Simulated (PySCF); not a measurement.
A side-by-side comparison of computed properties.

First species: Ag(CO)Br, CAgBrO (singlet state).
Geometry (PBE0-D3(BJ)/def2-SVP, Å), atoms numbered from 1 in this order:
```
atom  x, y, z in Å
Ag1    0.025   -0.034   -0.691
C2    -0.065    0.087    1.318
O3    -0.106    0.148    2.443
Br4    0.146   -0.201   -3.070
```

Second species: AlH2(CF3), CH₂AlF₃.
SMILES: `[H][Al]([H])[C](F)(F)F`

Levels: CAM-B3LYP/def2-SVPD for dipole moment, HOMO energy, LUMO energy, HOMO–LUMO gap and static isotropic polarisability; TDDFT CAM-B3LYP/def2-SVPD for lowest singlet excitation; TDA CAM-B3LYP/def2-SVPD for lowest triplet excitation (Tamm–Dancoff); PBE0-D3(BJ)/def2-SVP for smallest rotational constant. Geometries: PBE0-D3(BJ)/def2-SVP. All species are isolated and taken at one optimised geometry (atoms past krypton carry core potentials, spin–orbit coupling is left out). Electronic properties by PySCF.

(1) Which has the higher smallest rotational constant?

(2) Which has the higher HOMO–LUMO gap?

(3) Which of the two has the higher T1 energy, and by how much?

(4) Which has the higher HOMO energy?

(5) Which has the higher S1 energy?

(6) Which of the two has the higher LUMO energy, and by how much?

(7) Which has the higher static isotropic polarisability?

(8) Which of the two has the higher dipole moment, and by how much?

## Answers

(1) The second: 2.817 GHz against 0.848 GHz, a difference of 1.969 GHz.

(2) The second: 9.01 eV against 6.82 eV, a difference of 2.19 eV.

(3) The second: 4.94 eV against 4.20 eV, a difference of 0.74 eV.

(4) The first: -8.52 eV against -10.33 eV, a difference of 1.81 eV.

(5) The second: 5.38 eV against 4.32 eV, a difference of 1.06 eV.

(6) The second: -1.32 eV against -1.70 eV, a difference of 0.38 eV.

(7) The first: 66.0 au against 43.4 au, a difference of 22.6 au.

(8) The first: 6.10 D against 2.41 D, a difference of 3.69 D.

On the first: The 10 singlets span 4.32 to 6.55 eV, and their oscillator strengths add up to 0.34. The vertical singlet–triplet gap S1 − T1 is 0.12 eV (TDDFT singlet less Tamm–Dancoff triplet). Atoms past krypton carry effective core potentials; spin–orbit coupling is left out.

On the second: The polarisability is 6.42 Å³ as a volume (1 au = 0.148185 Å³), or 0.90 au for each of the 48 electrons. S1 lies 3.63 eV below the HOMO–LUMO gap; its leading configuration is HOMO→LUMO, weight 0.98.

Wall time of the runs with 4 to 7 atoms in the input: TDDFT CAM-B3LYP/def2-SVPD (2 runs), 13 to 48 s each; PBE0-D3(BJ)/def2-SVP geometry optimisation (2 runs), 24 to 97 s each. They ran on one thread (processor not recorded). Each time covers all that its run computed.
